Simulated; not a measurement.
**Question.** Name a neutral molecule of C, F, Si and H with LUMO energy (PBE/def2-TZVPP) between -1.35 and -1.05 eV and LUMO energy (ωB97M-V/def2-TZVPP) between 1.45 and 1.75 eV (PBE0-D4/def2-TZVP geometry).

**Answer.** `FC(F)[SiH2][SiH3]` (-1.06 eV, 1.50 eV); `CC1=C(F)[SiH2]1` (-1.06 eV, 1.50 eV); `C[SiH2]/C(F)=C\F` (-1.24 eV, 1.67 eV); `C[SiH2]C=C(F)F` (-1.16 eV, 1.72 eV); `CC(F)(F)[SiH2]F` (-1.06 eV, 1.60 eV); `FC([SiH3])([SiH3])[SiH3]` (-1.23 eV, 1.48 eV). Other molecules can fit too; these were computed, each in one conformer that needn't be the lowest.

Wall-clock times of runs on species here: PBE0-D4/def2-TZVP relaxation (6 runs), 10 s to 2.2 min each. They ran on 2 to 4 threads of various AMD EPYC and Arm Neoverse processors, plus one NVIDIA H100 GPU for one of the runs. Shared hosts and GPUs; development build.
